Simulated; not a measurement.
The same group exchange along the group B, Al, Ga.

Isolated molecules relaxed with PBE0-D4/def2-TZVP; ΔE leaves out vibrations. CBS: MP2 limit from def2 TZ/QZ plus the TZ coupled-cluster correction, frozen cores. DFT in def2-TZVPP. For Ga, Se outer-core shells are correlated without core-valence functions, which leaves a few kJ/mol of doubt a bond. Scalar relativity is left out up to krypton. One conformer a species, not always the lowest.

```json
{"reaction": "`CCB[SeH]` + `CCOC(=O)CC` → `CCOC(=O)C(C)CC` + `B[SeH]`", "MP2/CBS(def2) (eV)": "0.34", "B2PLYP (eV)": "0.41", "HF/CBS(def2) (eV)": "0.41", "PBE0-D4 (eV)": "0.41", "CCSD(T)/CBS(def2) (eV)": "0.35"}
{"reaction": "`C[CH2][AlH][SeH]` + `CCOC(=O)CC` → `CCOC(=O)C(C)CC` + `[AlH2][SeH]`", "MP2/CBS(def2) (eV)": "0.28", "B2PLYP (eV)": "0.33", "HF/CBS(def2) (eV)": "0.26", "PBE0-D4 (eV)": "0.33", "CCSD(T)/CBS(def2) (eV)": "0.27"}
{"reaction": "`C[CH2][GaH][SeH]` + `CCOC(=O)CC` → `CCOC(=O)C(C)CC` + `[GaH2][SeH]`", "MP2/CBS(def2) (eV)": "0.29", "B2PLYP (eV)": "0.27", "HF/CBS(def2) (eV)": "0.17", "PBE0-D4 (eV)": "0.25", "CCSD(T)/CBS(def2) (eV)": "0.27"}
```

Largest T1 diagnostic: 0.013, for `CCOC(=O)CC`.

Wall-clock times of runs on species here: PBE0-D4/def2-TZVP vibrational analysis (4 runs), 31 s to 1.9 min each. They ran on 2 to 4 threads (processor not recorded). Development build of the program.
